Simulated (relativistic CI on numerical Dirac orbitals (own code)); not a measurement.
Radial Dirac CI calculation of Cf XXX: levels, rates and radial parameters.

Command:

```sh
python run_levels.py task.json out
```

Input:

```
atom Cf  Z=98  charge=29  electrons=69
nucleus A=251  rms_radius_fm=5.8435
hamiltonian dirac-coulomb  breit=on  qed=on  c_scale=1
orbitals kli  potential=per-configuration
slater_scale 1
correlation none
mixing on
configurations
  [Xe] 4f14 5d
  [Xe] 4f14 5f
  [Kr] 4d10 4f14 5s2 5p5 5d2
  [Kr] 4d10 4f14 5s2 5p4 5d3
  [Xe] 4f14 6s
  [Xe] 4f14 5g
  [Kr] 4d10 4f14 5s 5p6 5d2
  [Kr] 4d10 4f14 5s2 5p5 5d 5f
  [Xe] 4f14 6p
  [Kr] 4d10 4f14 5s2 5p5 5d 5g
  [Kr] 4d10 4f14 5p6 5d3
  [Kr] 4d10 4f14 5s 5p6 5d 5f
  [Kr] 4d10 4f14 5s2 5p4 5d 5f2
  [Xe] 4f14 6d
  [Kr] 4d10 4f14 5s2 5p5 5d 6s
  [Kr] 4d10 4f14 5s 5p5 5d3
  [Kr] 4d10 4f14 5s2 5p5 5f2
  [Kr] 4d10 4f14 5s2 5p4 5d2 5f
  [Kr] 4d10 4f14 5s 5p6 5d 5g
  [Kr] 4d10 4f14 5s2 5p5 5f 6s
end
```

Hardware: one thread of Neoverse-V1, on a shared host. Rates were computed among at most 500 levels.

Q: How large is the problem, and how long does it take?

A: 3651 determinants at the lowest M give 3651 levels; 159 SCF iterations in all; about 5.1 s of CPU and 0.2 GiB at the peak.
